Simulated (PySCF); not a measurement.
**Simulated characterisation data**

Computed data (PySCF): shielding tensors at PBE0/pcSseg-1 (GIAO), structure optimised with GFN2-xTB. Non-relativistic, one averaged value for each set of equivalent atoms, gas phase, one computed conformer.

Shifts are taken against calculated references (same method and geometry level): TMS for 1H (σ = 31.72 ppm) and 13C (σ = 186.93 ppm). Where no couplings were computed, multiplicities follow the n + 1 count of equivalent neighbours, and m marks all less simple cases (inequivalent or close neighbours, rings, F or P nearby). Acid and N–H amide carbonyl carbons lie up to 10 ppm further downfield in solution (hydrogen bonding). Shifts are as computed. Against solution values, carbons near 30 ppm lie about +3 ppm off and those near 130 ppm about +5 ppm. Of 1211 compounds with measured shifts, 218 miss one by over three times the rms of a fit or turn the order of signals round; such compounds aren't used in these exercises. OH and NH positions are gas-phase values without hydrogen bonding to other molecules.

**1.** 1-cyclopropylethanol, C$_{5}$H$_{10}$O. 1H NMR (400 MHz, computed): δ 2.64 (m, 1H), 1.30 (d, 3H), 0.52 (m, 1H), 0.50 (m, 1H), 0.50 (m, 1H), 0.35 (m, 1H), 0.08 (m, 1H), -0.06 (br s, 1H). 13C{1H} NMR (computed): δ 78.4 (CH), 27.2 (CH3), 23.4 (CH), 5.9 (CH2), 5.6 (CH2).

**2.** `C#CCC(=C)C(=O)O`, C$_{6}$H$_{6}$O$_{2}$. 1H NMR (400 MHz, computed): δ 6.93 (br s, 1H), 6.32 (br s, 1H), 6.09 (br s, 1H), 3.31 (d, 2H), 1.52 (t, 1H). 13C{1H} NMR (computed): δ 170.5 (C), 142.8 (C), 139.2 (CH2), 86.5 (C), 77.2 (CH), 25.4 (CH2).

Timing: of two timed runs behind this (PBE0/pcSseg-1 NMR shielding; inputs of 14 to 16 atoms), the shorter needed 17 s of wall time and the longer 18 s, on one thread of Arm Neoverse V2. The hosts were shared with other jobs.
